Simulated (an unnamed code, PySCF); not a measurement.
Molecule: CH₃I₂Si, net charge 0, doublet state. SMILES: C[Si](I)I
Geometry from a B3LYP-D3(BJ)/def2-TZVP (unnamed code) optimisation:
```
C
H 1 1.0908
H 1 1.0908 2 109.49
H 1 1.0915 2 109.02 3 -119.19
Si 1 1.8808 2 109.76 4 -120.27
I 5 2.4740 1 108.83 2 59.15
I 5 2.4740 1 108.83 2 -179.53
```
Charge 0, spin multiplicity 2.

Property: size of the dipole moment, in D. Set-up: six Cartesian d functions in 6-31G* and its kin unless marked 5d; dispersion terms only where a functional's name holds one; LANL2DZ with its own core potentials from Na on; UHF or UKS for open shells; no spin-orbit coupling. First-principles rows: single points at B3LYP-D3(BJ) geometries (unnamed code).

```csv
level,program,size of the dipole moment (D)
SVWN5/6-31G* with LANL2DZ past Ar,unnamed code,2.51
PBE/LANL2DZ,unnamed code,2.28
BLYP/6-31G* with LANL2DZ past Ar,unnamed code,2.47
BP86/6-31G* with LANL2DZ past Ar (5d),PySCF,2.54
B3LYP/LANL2DZ,unnamed code,2.33
B3LYP/6-31G* with LANL2DZ past Ar,unnamed code,2.58
PBE0/6-31G* with LANL2DZ past Ar,unnamed code,2.66
```

No value to compare with is used here. The 7 habitual levels span 2.28 (PBE/LANL2DZ) to 2.66 D (PBE0/6-31G* with LANL2DZ past Ar).

The levels are drawn from those run, B3LYP/6-31G* more often than the rest, none by its result; left out are runs that failed, that the program found above a lower state of the same kind, or whose <S^2> lies over 0.5 above the pure value.
